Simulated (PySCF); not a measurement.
C₃H₅FSi, SMILES FC=C=C[SiH3]. Heavy atoms are numbered as in [F:1][CH:2]=[C:3]=[CH:4][SiH3:5]. Hydrogens are named by the atom that carries them.

Coordinates come from a PBE0-D3(BJ)/def2-SVP optimisation. This is a generated structure with no PubChem entry under its InChIKey; it may be hypothetical.

Method: r2SCAN/def2-TZVP (PySCF).

Atomic charges (e), one atom of each kind:

```tsv
atom	IAO	Löwdin	meta-Löwdin	Mulliken
F1	-0.26	0.17	___	-0.19
C2 (CH)	0.08	-0.30	___	0.02
C3	-0.02	-0.10	___	0.04
C4 (CH)	-0.44	-0.27	-0.36	-0.30
Si5 (SiH3)	0.65	0.31	___	0.28
H on C2	0.17	0.14	0.14	0.13
H on C4	0.18	0.16	0.15	0.13
H on Si5	-0.12	-0.04	-0.09	-0.04
```

Question: Complete the blanks. (An estimate is asked for; the answer gives what the named calculation found.)

Answer: 
- F1, meta-Löwdin: -0.25
- C2 (CH), meta-Löwdin: 0.10
- C3, meta-Löwdin: -0.02
- Si5 (SiH3), meta-Löwdin: 0.50

Computed Mayer and Wiberg (Löwdin basis) orders of the bonds:
```tsv
bond	Mayer	Wiberg
F1–C2	1.05	1.76
C2–C3	1.82	2.05
C3–C4	1.89	2.10
C4–Si5	0.95	1.13
```
